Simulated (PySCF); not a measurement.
All of these have the formula C5H10N2Si. Method: TDDFT CAM-B3LYP/def2-SVPD, vertical, gas phase, core orbitals frozen in the response in PySCF. Geometries: GFN2-xTB; one conformer of each isolated species. Triplets are in the Tamm–Dancoff approximation.

**Question.** Rank by computed lowest singlet excitation energy, highest first.
A. `CCC/C(C#N)=N/[SiH3]`
B. `[H]/N=C/[C@](C)(C#C)N[SiH3]`
C. `CC#C[C@H]1CN[SiH2]N1`
D. `NC/C(=N\[H])CC#C[SiH3]`

**Answer.** C (5.92 eV), D (5.39 eV), B (5.17 eV), A (3.78 eV).

| SMILES | S1 (eV) | first f ≥ 0.01 (nm) | α (au) | T1 (eV) | gap (eV) | S1 mainly |
| --- | --- | --- | --- | --- | --- | --- |
| CC#C[C@H]1CN[SiH2]N1 | 5.92 | 202 | 95.1 | 5.48 | 9.14 | H→L+1 (83%) |
| [H]/N=C(\CN)CC#C[SiH3] | 5.39 | 192 | 102.0 | 4.61 | 9.51 | H→L (44%) |
| [H]/N=C/[C@](C)(C#C)N[SiH3] | 5.17 | 187 | 97.6 | 4.40 | 8.97 | H-1→L (52%) |
| CCC/C(C#N)=N/[SiH3] | 3.78 | 195 | 97.3 | 3.20 | 8.12 | H→L (96%) |

H and L stand for HOMO and LUMO.

Timing: 4 timed runs behind this (TDDFT CAM-B3LYP/def2-SVPD; inputs of 18 atoms) needed 77 s to 2.9 min of wall time each, on one thread of various Arm Neoverse and Intel Xeon processors. The hosts were shared, so the times are rough.
